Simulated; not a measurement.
All-electron atom: Hs IV in [Rn] 5f14 6d4 7s1.

Calculated with a radial shooting solver on a logarithmic mesh with Libxc functionals: Dirac Kohn-Sham, LDA (Slater exchange, Perdew-Wang correlation), spin-unpolarised, spherical densities, finite nucleus; open shells fill j = l - 1/2 first; Fermi nuclear charge, rms radius 5.97 fm (estimated from 0.836 A^(1/3) + 0.57 fm).

Energy parts (hartree):
total: -42838.7673
kinetic: 58786.5287
electron-nucleus: -116358.1644
Hartree: 15363.9088
exchange-correlation: -631.0405

Orbitals (lengths in bohr, moments of r in powers of bohr; r(max) is where P^2 peaks; r(90%) holds 90 % of the orbital's charge):
orbital  occ.  eigenvalue (hartree)  r(90%)      <r>    r(max)  small-component weight
1s1/2       2             -6371.646  0.0199  0.01053  0.005816                1.87e-01
2s1/2       2             -1272.638  0.0695  0.04322   0.03717                4.58e-02
2p1/2       2             -1238.135  0.0590  0.03388   0.02482                4.64e-02
2p3/2       4             -913.9190  0.0759  0.04655   0.03612                3.59e-02
3s1/2       2             -338.0119   0.169   0.1139    0.1064                1.60e-02
3p1/2       2             -321.2660   0.161   0.1057   0.09712                1.61e-02
3p3/2       4             -243.5497   0.193   0.1283    0.1191                1.30e-02
3d3/2       4             -217.1271   0.171   0.1095   0.09030                1.29e-02
3d5/2       6             -203.2290   0.179   0.1158   0.09580                1.22e-02
4s1/2       2             -95.06506   0.351   0.2448    0.2357                6.18e-03
4p1/2       2             -86.97627   0.349   0.2405    0.2300                6.11e-03
4p3/2       4             -65.16066   0.407   0.2824    0.2708                4.91e-03
4d3/2       4             -52.46902   0.405   0.2743    0.2567                4.68e-03
4d5/2       6             -48.81004   0.421   0.2857    0.2675                4.43e-03
4f5/2       6             -32.09916   0.405   0.2655    0.2197                4.08e-03
4f7/2       8             -31.03946   0.412   0.2709    0.2243                3.97e-03
5s1/2       2             -24.41317   0.687   0.4879    0.4719                2.29e-03
5p1/2       2             -20.87519   0.706   0.4976    0.4775                2.18e-03
5p3/2       4             -14.79451   0.826   0.5824    0.5557                1.70e-03
5d3/2       4              -9.62460   0.899   0.6224    0.5784                1.46e-03
5d5/2       6              -8.74751   0.938   0.6491    0.6014                1.36e-03
6s1/2       2              -4.95750    1.45    1.027    0.9557                6.26e-04
6p1/2       2              -3.76340    1.58    1.108     1.012                5.35e-04
5f5/2       6              -2.78507    1.21   0.7923    0.6646                9.14e-04
6p3/2       4              -2.62435    1.93    1.347     1.214                3.64e-04
5f7/2       8              -2.61930    1.24   0.8127    0.6784                8.75e-04
6d3/2       4              -1.29580    2.61    1.764     1.496                2.05e-04
7s1/2       1              -1.22704    3.37    2.387     2.181                1.20e-04
6d5/2       0              -1.20480    2.75    1.863     1.579                1.82e-04
7p1/2       0              -0.94434    3.86    2.722     2.471                9.26e-05
7p3/2       0              -0.77105    4.52    3.203     2.951                7.09e-05
6f5/2       0              -0.39769    5.83    3.897     3.321                3.48e-05
6f7/2       0              -0.39440    5.89    3.946     3.368                3.43e-05

The highest occupied level is 7s1/2 at -33.390 eV. Summed over all electrons, <r^2> = 54.61 bohr^2, which gives a Langevin (diamagnetic) susceptibility term of -43.2 x 10^-6 cm^3/mol.

Time and hardware: the run behind this took 0.21 s of wall time on one thread (processor not recorded).
